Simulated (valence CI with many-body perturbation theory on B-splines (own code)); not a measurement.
Results of a calculation; reference values are marked as such.
# Ds XXIX: magnetic and hyperfine properties of the levels

Method: relativistic CI+MBPT: four valence electrons over a frozen Dirac-Fock core [Xe] 4f14 5d10, a basis of 7 s, 7 p, 7 d, 7 f, 4 g, 2 h functions for each j, with the one-electron correlation potential Σ1 (screened to all orders), the two-electron term Σ2, the three-electron term Σ3, Breit, model QED; selected single and double excitations, second order for the rest, scaled by the run's own slope (own B-spline code, finite nucleus).

No measured spectrum was set against this ion. As an estimate, large intervals hold to a few tenths of a per cent, small ones and those within an open d or f shell to about a per cent. The start configuration was taken from a lighter ion of the sequence.

A/g_I is the dipole constant over the nuclear g factor μ/I (μ in nuclear magnetons, uniformly magnetised nucleus), B/Q the quadrupole constant per barn. Both hold the static response of the core; the bare values leave it out. Large factors of s and p1/2 electrons are usually good to 5 to 10 %; those of open d and f shells near neutrality can be off by tens of per cent, and small factors of p3/2, d and f electrons come from cancelling terms and can be off by a factor of two or in sign, in half-filled shells by more. B is blank for J = 1/2, where it vanishes, and for nearly pure S terms. Energies count from the lowest level. Levels with J = 0 are left out.

Levels are named by their leading jj configuration (3d3/2^4 stands for four electrons in 3d with j = 3/2), which in mixed levels can hold well under half, so a name can repeat and another be missing. Letters in brackets count levels of one name in rising energy.

```tsv
Level	E (cm⁻¹)	g	A/g_I (MHz)	A/g_I bare	B/Q (MHz/b)	B/Q bare
(5f5/2^4) J=4	0.0	0.753	6490	5270	-4680	-3500
(5f5/2^3 6s) J=4	14653	0.671	-161000	-154000	1010	837
(5f5/2^4) J=2	19777	0.857	5370	5350	4260	3290
(5f5/2^3 6s) J=5	26689	0.946	153000	146000	719	596
(5f5/2^3 6s) J=1	43042	0.384	-408000	-389000	-167	-141
(5f5/2^3 5f7/2) J=5 [a]	45809	0.938	4070	4110	-3340	-2560
(5f5/2^3 6s) J=2 [a]	48088	1.158	379000	361000	907	655
(5f5/2^3 5f7/2) J=4 [a]	58373	0.958	3820	4370	-4770	-3480
(5f5/2^3 6s) J=2 [b]	58465	0.550	-250000	-239000	-975	-744
(5f5/2^3 5f7/2) J=1 [a]	61496	0.235	13600	9870	1020	727
(5f5/2^3 5f7/2) J=6 [a]	63656	0.981	3520	4050	-379	-432
(5f5/2^3 6s) J=3	65702	1.047	253000	241000	895	698
(5f5/2^3 5f7/2) J=3 [a]	67977	0.994	3430	4210	-3670	-2700
(5f5/2^3 5f7/2) J=7	68539	0.996	3300	4020	3310	2170
(5f5/2^3 5f7/2) J=2 [a]	68889	0.764	6480	5620	-2380	-1650
(5f5/2^3 5f7/2) J=3 [b]	70876	1.037	2880	3610	4470	3350
(5f5/2^3 5f7/2) J=8	71693	1.007	3180	4010	7180	4830
(5f5/2^2 5f7/2 6s) J=6 [a]	72441	1.070	114000	109000	2590	1770
(5f5/2^2 5f7/2 6s) J=5 [a]	75217	0.945	-68300	-64300	1450	938
(5f5/2^3 5f7/2) J=2 [b]	76230	1.355	-1370	1800	-1700	-1550
(5f5/2^2 6s^2) J=4	78129	0.850	4010	4490	6240	4910
(5f5/2^3 5f7/2) J=5 [b]	84076	1.071	2310	3470	717	73.2
(5f5/2^2 5f7/2 6s) J=4 [a]	86778	0.965	-84800	-79700	-2820	-2240
(5f5/2^2 5f7/2 6s) J=2 [a]	90049	1.347	177000	170000	-3340	-2710
(5f5/2^2 5f7/2 6s) J=3 [a]	90947	1.100	81800	78700	-4930	-3820
(5f5/2^2 5f7/2 6s) J=5 [b]	92469	1.061	119000	114000	-1710	-1310
(5f5/2^2 6s^2) J=2	92762	0.780	4270	4250	-3570	-2760
(5f5/2^3 5f7/2) J=4 [b]	94370	1.142	1400	3010	7770	5490
(5f5/2^2 5f7/2 6s) J=7 [a]	94791	1.101	99900	96000	6990	4940
(5f5/2^2 5f7/2 6s) J=1 [a]	101250	0.995	-286000	-270000	-2610	-1940
(5f5/2^2 5f7/2 6s) J=6 [b]	101720	0.931	-89900	-84700	7430	5440
(5f5/2^3 5f7/2) J=1 [b]	102110	1.496	-3230	-344	2000	1410
(5f5/2^2 5f7/2 6s) J=4 [b]	102760	1.132	143000	137000	-2580	-2090
(5f5/2^2 5f7/2 6s) J=2 [b]	103220	1.118	39000	38200	-607	-447
(5f5/2^2 5f7/2^2) J=6 [a]	104530	0.997	3310	3610	-1140	-840
(5f5/2^2 5f7/2 6s) J=3 [b]	105360	1.017	26400	25800	773	592
(5f5/2^2 5f7/2 6s) J=4 [c]	106550	1.125	157000	150000	1380	970
(5f5/2^3 5f7/2) J=4 [c]	107660	1.115	1740	3140	263	-58.1
(5f5/2^2 5f7/2 6s) J=8	108960	1.117	107000	103000	11400	8160
```

Time and hardware: the calculation behind this took 3 min of wall time on one thread of Intel Xeon at 2.3 GHz. The host was shared, so the time is rough.
